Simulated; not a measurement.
Values are calculated unless marked as measured or tabulated.
All-electron atom: Ni III in [Ar] 3d8.

Code: a radial shooting solver on a logarithmic mesh with Libxc functionals. Model: Dirac Kohn-Sham, BLYP, spin-unpolarised, spherical densities, point nucleus; open shells fill j = l - 1/2 first.

Energy parts (hartree):
| part | energy |
|---|---|
| total | -1519.94782 |
| kinetic | 1544.63393 |
| electron-nucleus | -3632.69620 |
| Hartree | 631.31926 |
| exchange-correlation | -63.20481 |

Orbitals (lengths in bohr, moments of r in powers of bohr; r(max) is where P^2 peaks):
| orbital | occ. | eigenvalue (hartree) | <1/r> | <r> | <r^2> | r(max) |
|---|---|---|---|---|---|---|
| 1s1/2 | 2 | -302.5444 | 28.09 | 0.05408 | 0.003935 | 0.03539 |
| 2s1/2 | 2 | -36.78957 | 6.097 | 0.2448 | 0.07076 | 0.2046 |
| 2p1/2 | 2 | -32.19140 | 6.051 | 0.2131 | 0.05583 | 0.1629 |
| 2p3/2 | 4 | -31.54811 | 5.925 | 0.2163 | 0.05740 | 0.1656 |
| 3s1/2 | 2 | -4.79690 | 1.923 | 0.7406 | 0.6339 | 0.6396 |
| 3p1/2 | 2 | -3.39784 | 1.792 | 0.7721 | 0.7042 | 0.6418 |
| 3p3/2 | 4 | -3.31660 | 1.762 | 0.7822 | 0.7228 | 0.6495 |
| 3d3/2 | 4 | -1.04801 | 1.389 | 0.9687 | 1.230 | 0.6274 |
| 3d5/2 | 4 | -1.03898 | 1.380 | 0.9746 | 1.245 | 0.6302 |

The highest occupied level is 3d5/2 at -28.272 eV. For comparison, the ionisation energy in NIST's Atomic Spectra Database is 35.19 eV (measured). In exact Kohn-Sham theory the highest level is minus the ionisation energy, but local and semilocal functionals leave it too shallow, through self-interaction and a potential that decays too fast; potentials with the right tail come closer. The density falls to 0.001 e/bohr^3 at r = 2.99 bohr. Summed over all electrons, <r^2> = 15.96 bohr^2, which gives a Langevin (diamagnetic) susceptibility term of -12.6 x 10^-6 cm^3/mol.

Beside tabulated values, note that spin-unpolarised runs miss the spin-polarisation part of the exchange energy of open shells.

The run behind this needed 0.1 s on one thread of Intel Xeon Platinum 8488C. The host was shared with other jobs.
